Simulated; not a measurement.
A set of 12 reactions (ligand exchange), with CCSD(T)/CBS values in kJ/mol:

| reaction | ΔE |
| --- | --- |
| `[AlH2][O]C[SeH]` + `CCN` → `CC[NH][AlH2]` + `OC[SeH]` | 59.0 |
| `[SiH3][O][Al]([Cl])[O][SiH3]` + NH₃ → `[NH2][Al]([O][SiH3])[O][SiH3]` + HCl | 69.4 |
| `C#[C][In]([CH3])[I]` + HI → `[CH3][In]([I])[I]` + `C#C` | -127.9 |
| `[NH2][Zr]([OH])([F])[Cl]` + `CNC` → `C[N](C)[Zr]([NH2])([F])[Cl]` + H₂O | 52.6 |
| `O[SiH2]N[SiH2]F` + CH₃SH → `CS[SiH2]O` + `N[SiH2]F` | 5.5 |
| `[AlH2][O]C[SeH]` + `OC[SiH](F)F` → `F[SiH](F)C[O][AlH2]` + `OC[SeH]` | 17.3 |
| `F[SiH](Cl)[GeH2][Cl]` + `F[Si](F)(S)Cl` → `F[Si](F)(Cl)[S][GeH2][Cl]` + `F[SiH2]Cl` | -48.9 |
| `F[SiH](Cl)[GeH2][Cl]` + `[NH2][GeH2][Cl]` → `F[SiH](Cl)[NH][GeH2][Cl]` + `[Cl][GeH3]` | -75.7 |
| `C[B](F)[GeH2][Cl]` + `S[SiH2]Cl` → `Cl[SiH2][S][GeH2][Cl]` + `CBF` | -65.2 |
| `F[SiH](Cl)[GeH2][Cl]` + `OC(F)(F)F` → `FC(F)(F)[O][GeH2][Cl]` + `F[SiH2]Cl` | -29.8 |
| `C=[C]([SiH3])[InH][Cl]` + H–F → `[F][InH][Cl]` + `C=C[SiH3]` | -54.7 |
| `CC([SiH3])CF` + `CCBO` → `CCBO[SiH3]` + `CCCF` | -98.1 |

Isolated molecules relaxed with PBE0-D4/def2-TZVP; ΔE leaves out vibrations. CCSD(T)/CBS is the MP2 limit (def2-TZVPP, def2-QZVPP) plus CCSD(T) − MP2 in def2-TZVPP, frozen cores. This one scheme is used for every species. DFT in def2-TZVPP. B3LYP here is the variant with VWN-RPA as its local correlation; programs differ in this. Elements past krypton have def2 core potentials. For Ge, I, In, Se, Zr outer-core shells are correlated without core-valence functions, which leaves a few kJ/mol of doubt a bond. Scalar relativity is left out up to krypton. One conformer a species, not always the lowest. Close contacts that the SMILES don't draw, and that count in the energies: Se···Al 2.66 Å in `[AlH2][O]C[SeH]`.

(1) Give the mean, mean absolute and largest difference (level minus CCSD(T)/CBS, kJ/mol) for: PBE0-D4, B3LYP-D4, ωB97X-V, r2SCAN, PBE0, B3LYP, HF/def2-TZVPP, MP2/def2-TZVPP, SCS-MP2/def2-TZVPP, CCSD/def2-TZVPP, MP2/def2-QZVPP, SCS-MP2/def2-QZVPP, HF/CBS(def2), MP2/CBS(def2). (Estimate.)

The largest T1 diagnostic in the set is 0.016, for `[NH2][Zr]([OH])([F])[Cl]` (customary mark 0.02).

CCSD(T)/CBS is a level of theory with its own doubt, and the functionals carry their triple-zeta basis error, so these figures describe this set and don't rank the functionals.

## Answers

(1) The program gave:
```csv
level,mean,mean absolute,largest
PBE0-D4,3.8,5.6,14.3
B3LYP-D4,-1.1,3.8,-12.4
ωB97X-V,0.2,4.5,-16.6
r2SCAN,1.8,5.7,-17.5
PBE0,4.4,7.4,15.2
B3LYP,-0.1,8.9,-25.9
HF/def2-TZVPP,-6.7,15.5,34.6
MP2/def2-TZVPP,-1.7,5.1,11.5
SCS-MP2/def2-TZVPP,-2.6,5.4,-13.0
CCSD/def2-TZVPP,0.1,4.5,13.7
MP2/def2-QZVPP,-2.4,4.2,-9.6
SCS-MP2/def2-QZVPP,-3.3,4.6,-10.9
HF/CBS(def2),-7.5,16.3,-36.1
MP2/CBS(def2),-2.5,4.7,-10.1
```

Wall times of runs on species here (2 to 15 atoms): PBE0-D4/def2-TZVPP single point (43 runs), 0.15 to 15 s each on 2 to 4 threads, plus one NVIDIA H100 GPU for 5 of the runs; wB97X-V/def2-TZVPP single point (43 runs), 0.4 to 21 s each on 2 to 4 threads, plus one NVIDIA H100 GPU for 5 of the runs; PBE0-D4/def2-TZVP relaxation (43 runs), 0.65 s to 3.3 min each on 2 to 4 threads, plus one NVIDIA H100 GPU for 5 of the runs; PBE0-D4/def2-TZVP vibrational analysis (35 runs), 0.8 s to 6.1 min each on 2 to 4 threads. They ran on various AMD EPYC, Arm Neoverse and Intel Xeon processors (where recorded). Some hosts and some GPUs were shared with other jobs. The program was a development build.
